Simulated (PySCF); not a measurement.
Computed IR spectrum (relative IR intensity) of a molecule C₆H₁₃O, multiplicity 2. Coordinates come from a B3LYP-D3(BJ)/def2-SVP optimisation. The values are those of a single conformer. All values below come from B3LYP-D3(BJ)/def2-SVP in PySCF. No scaling factor is applied to the harmonic values.

Lines under 2 % of the strongest are left out, and lines within 2 cm⁻¹ are merged.

```csv
ν (cm⁻¹),relative intensity
169,2.4
278,100
300,8.0
318,2.6
407,4.1
438,7.2
605,6.7
760,2.8
892,4.8
947,17
996,8.2
1020,4.9
1082,19
1123,55
1240,61
1276,5.9
1321,11
1358,6.6
1368,13
1382,3.4
1397,5.6
1412,31
1438,5.2
1445,7.8
1462,9.7
1472,2.4
2926,37
2933,66
2950,72
2996,53
3021,15
3037,19
3051,28
3064,21
3092,31
3099,28
3122,20
3125,4.9
3819,22
```

Question: Which structure fits?
(A) C[C](C)CC(C)O
(B) [CH2]C(O)CC(C)C
(C) CC(C)CC(C)[O]
(D) CC(C)[CH]C(C)O

Answer: A, C[C](C)CC(C)O
